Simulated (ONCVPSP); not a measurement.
Building the ONCV potential for Hf (Z = 72) (PBEsol, scalar-relativistic).

hafnium (Hf), optimised norm-conserving Vanderbilt (ONCV), made with ONCVPSP 4.0.1 (PBEsol, scalar-relativistic). Core [Xe] 4f14, reference 5d2 6s2. Waves: 6s: rc 2.30 bohr, ncon 4, nbas 7, qcut 3.7 1/bohr, 2 projectors, debl 2.9 Ha; p scattering state at 0.06 Ha: rc 2.30 bohr, ncon 4, nbas 8, qcut 3.7 1/bohr, 2 projectors, debl 2.7 Ha; 5d: rc 2.95 bohr, ncon 5, nbas 10, qcut 5.9 1/bohr, 2 projectors, debl 1.5 Ha. Local part: polynomial inside 1.95 bohr (lpopt 5, dvloc0 2 Ha). Core correction: none.

All-electron outer shells of the reference configuration (PBEsol, scalar-relativistic, ld1.x):

```csv
shell,level (eV),outermost node (bohr),outermost maximum (bohr)
4f,-16.86,–,0.45
6s,-5.13,1.37,2.89
5d,-2.71,0.67,1.69
```

**Question.** Is a potential produced?

**Answer.** No. ONCVPSP 4.0.1 stopped with "optimize: ERROR ps0norm > uunorm, code will stop": the continuity conditions at rc already need more norm inside rc than the all-electron wave has, so norm conservation cannot be met. It happened in the s channel.

Timing: the ONCVPSP run behind this lasted 0.57 s of wall time on one thread (processor not recorded).
